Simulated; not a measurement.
All-electron atom: Rg in [Rn] 5f14 6d10 7p1 (a chosen configuration; the ground configuration is not known). All-electron calculation, Dirac Kohn-Sham, PBE, spin-unpolarised, spherical densities, finite nucleus; open shells fill j = l - 1/2 first; Fermi nuclear charge, rms radius 6.05 fm (estimated from 0.836 A^(1/3) + 0.57 fm). Program: a radial shooting solver on a logarithmic mesh with Libxc functionals.

Radial electron density D(r) = 4 pi r^2 rho(r):

```
   r/bohr * D(r) (the largest magnitude, 224, reaches the edge; | marks zero)
 0.002419 |                                   *
 0.003413 |                                           *
 0.004776 |                                                *
 0.006683 |                                                *
 0.009352 |                                            *
  0.01309 |                                        *
  0.01831 |                                           *
  0.02562 |                                                    *
  0.03586 |                                                     *
  0.05018 |                                             *
  0.07021 |                                                 *
  0.09904 |                                                      *
   0.1386 |                                        *
   0.1939 |                                          *
   0.2714 |                                  *
   0.3798 |                 *
   0.5314 |                 *
   0.7436 |          *
    1.041 |     *
    1.456 |  *
    2.038 |*
    2.851 *
    4.022 *
    5.628 *
    7.876 *
    11.02 *
```

D(r) has 5 maxima, at r = 0.00574, 0.0313, 0.0900, 0.213, 0.494 bohr, and minima at 0.0136, 0.0548, 0.156, 0.421 bohr, inside which lie 2.24, 10.54, 30.38, 63.57 electrons.

Cost: the calculation behind this needed 0.31 s of wall time on one thread (processor not recorded).
